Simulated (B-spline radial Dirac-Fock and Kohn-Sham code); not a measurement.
**B: photoemission with 288 eV photons**

System: neutral boron, [He] 2s2 2p1.

The run's input, task.json:

```json
{"items": [{
  "Z": 5,
  "q": 0,
  "cfg": [[1, 0, 2], [2, 0, 2], [2, 1, 1]],
  "A": 11,
  "rrms": 2.406,
  "do": ["binding", "quiet", "photo"],
  "hv": [42.2, 68.5, 288.0, 325.0, 401.0, 678.0, 1530.0, 2940.0, 3240.0, 3870.0, 4480.0, 6060.0, 6700.0, 11200.0, 16500.0, 19000.0, 32000.0, 37200.0, 39200.0, 70900.0, 96500.0, 98100.0, 117000.0, 156000.0]
}]}
```

Run with: `python xray_run.py task.json out`

These are calculated numbers from a radial finite-basis atomic code; the model is the independent-particle Dirac-Slater model, thresholds from Dirac-Fock. The asymmetry parameter β is from the dipole term alone. Kinetic energies are from the vacuum level. Open shells are spread statistically over j, without multiplet splitting.

```
subshell  electrons  binding (eV)  kinetic (eV)  σ (kb)     β
      1s          2         200.8         87.18       ?     ?
      2s          2         12.58         275.4    22.0  2.00
   2p1/2       0.33          7.93         280.1   0.322  0.79
   2p3/2       0.67          7.93         280.1   0.642  0.79
```

**Question.** What are σ and β for 1s?

**Answer.** σ = 648 kb, the largest of all subshells and 97 % of the total, and β = 2.00.

Run: 2.1 s of CPU time on 1 thread of Intel(R) Xeon(R) 6975P-C (shared host), peak memory 0.46 GiB.
